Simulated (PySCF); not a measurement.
Someone meant to run B3LYP/6-31G, IEF-PCM(water) in PySCF on C3H3F4, charge +1, singlet, geometry from GFN2-xTB (a state made from the parent by changing its charge).

Here is a job for PySCF.
```python
from pyscf import gto, scf, dft, solvent

mol = gto.Mole()
mol.atom = '''
    F     1.738277   -0.220576   -1.035290
    C     1.267589   -0.098728    0.135947
    F     2.012337    0.591462    0.900269
    C     0.019453   -0.640033    0.540875
    C    -1.271916    0.280441    0.152006
    F    -1.259929    0.480229   -1.152788
    F    -2.334240   -0.423249    0.477095
    H    -0.195073   -1.573542   -0.004641
    H    -0.044080   -0.764521    1.628891
    H    -1.259615    1.237173    0.699211
'''
mol.basis = '6-31g'
mol.charge = 1
mol.spin = 0
mol.verbose = 4
mol.build()

mf = dft.RKS(mol)
mf.xc = 'b3lyp'
mf = mf.PCM()
mf.with_solvent.method = 'IEF-PCM'
mf.with_solvent.eps = 1.78
mf.kernel()
```

What the program printed (banner, timings and long lists left out):

```
PySCF version 2.14.0

[INPUT] verbose = 4
[INPUT] num. atoms = 10
[INPUT] num. electrons = 56
[INPUT] charge = 1
[INPUT] spin (= nelec alpha-beta = 2S) = 0
[INPUT] symmetry False subgroup None
[INPUT] Mole.unit = angstrom
[INPUT] Symbol           X                Y                Z      unit          X                Y                Z       unit  Magmom
[...]
nuclear repulsion = 327.466675890465
number of shells = 41
number of NR pGTOs = 166
number of NR cGTOs = 69
basis = 6-31g
ecp = {}

******** <class 'pyscf.solvent._attach_solvent.PCMRKS'> ********
method = PCMRKS
initial guess = minao
damping factor = 0
level_shift factor = 0
DIIS = <class 'pyscf.scf.diis.CDIIS'>
diis_start_cycle = 1
diis_space = 8
diis_damp = 0
SCF conv_tol = 1e-09
SCF conv_tol_grad = None
SCF max_cycles = 50
direct_scf = True
direct_scf_tol = 1e-13
XC library pyscf.dft.libxc version 7.1.2
    S. Lehtola, C. Steigemann, M. J. T. Oliveira, and M. A. L. Marques,  SoftwareX 7, 1–5 (2018)
XC functionals = b3lyp
    P. J. Stephens, F. J. Devlin, C. F. Chabalowski, and M. J. Frisch,  J. Phys. Chem. 98, 11623 (1994)
radial grids:
    Treutler-Ahlrichs [JCP 102, 346 (1995); DOI:10.1063/1.469408] (M4) radial grids

becke partition: Becke, JCP 88, 2547 (1988); DOI:10.1063/1.454033
pruning grids: <function nwchem_prune>
grids dens level: 3
symmetrized grids: False
atomic radii adjust function: <function treutler_atomic_radii_adjust>
small_rho_cutoff = 0
******** <class 'pyscf.solvent.pcm.PCM'> (In testing) ********

WARN: PCM is an experimental feature. It is still in testing.
Features and APIs may be changed in the future.

lebedev_order = 29 (302 grids per sphere)
eps = 1.78
frozen = False
Set gradient conv threshold to 3.16228e-05
Initial guess from minao.
tot grids = 128832
PCM E_diel = -0.00031462058271753
Solvent Energy = -0.00031462058271753
init E= -516.506043229675
[...]
PCM E_diel = -0.0544295600938319
Solvent Energy = -0.0544295600938319
cycle= 1 E= -514.775260722759  delta_E= 1.73  |g|= 1.03  |ddm|= 3.02
[...]
PCM E_diel = -0.0441488889415573
Solvent Energy = -0.0441488889415573
cycle= 2 E= -514.143282577699  delta_E= 0.632  |g|=  2.1  |ddm|=  2.7
[...]
PCM E_diel = -0.0478030806688897
Solvent Energy = -0.0478030806688897
cycle= 3 E= -515.005995646724  delta_E= -0.863  |g|= 0.222  |ddm|= 1.97
[...]
PCM E_diel = -0.0463882569171953
Solvent Energy = -0.0463882569171953
cycle= 4 E= -515.01642263444  delta_E= -0.0104  |g|= 0.0835  |ddm|= 0.341
[...]
PCM E_diel = -0.0464627212308054
Solvent Energy = -0.0464627212308054
cycle= 5 E= -515.01757275776  delta_E= -0.00115  |g|= 0.0247  |ddm|= 0.0708
[...]
PCM E_diel = -0.0465229365669228
Solvent Energy = -0.0465229365669228
cycle= 6 E= -515.017696599671  delta_E= -0.000124  |g|= 0.00521  |ddm|= 0.0229
[...]
PCM E_diel = -0.0465393933783215
Solvent Energy = -0.0465393933783215
cycle= 7 E= -515.017700667082  delta_E= -4.07e-06  |g|= 0.00215  |ddm|= 0.00584
[...]
PCM E_diel = -0.0465408465831461
Solvent Energy = -0.0465408465831461
cycle= 8 E= -515.017701539085  delta_E= -8.72e-07  |g|= 0.000504  |ddm|= 0.00203
[...]
PCM E_diel = -0.0465416720181141
Solvent Energy = -0.0465416720181141
cycle= 9 E= -515.017701577834  delta_E= -3.87e-08  |g|= 0.000184  |ddm|= 0.000451
[...]
PCM E_diel = -0.046541268109595
Solvent Energy = -0.046541268109595
cycle= 10 E= -515.017701584446  delta_E= -6.61e-09  |g|= 6.2e-05  |ddm|= 0.000192
[...]
PCM E_diel = -0.046540972536523
Solvent Energy = -0.046540972536523
cycle= 11 E= -515.017701585203  delta_E= -7.57e-10  |g|= 2.19e-05  |ddm|= 7.03e-05
[...]
PCM E_diel = -0.0465411611334079
Solvent Energy = -0.0465411611334079
Extra cycle  E= -515.017701585068  delta_E= 1.35e-10  |g|= 3.67e-05  |ddm|= 4.37e-05
converged SCF energy = -515.017701585068
```

What went wrong, and how is it mended?

The optical dielectric constant of water was typed for the static one. The run ends without an error, but with the wrong result: -515.01770 Eh against -515.08098 Eh for the correct input (39.71 kcal/mol). Mend: 78.3553.
```diff
 mf.with_solvent.method = 'IEF-PCM'
-mf.with_solvent.eps = 1.78
+mf.with_solvent.eps = 78.3553
 mf.kernel()
```
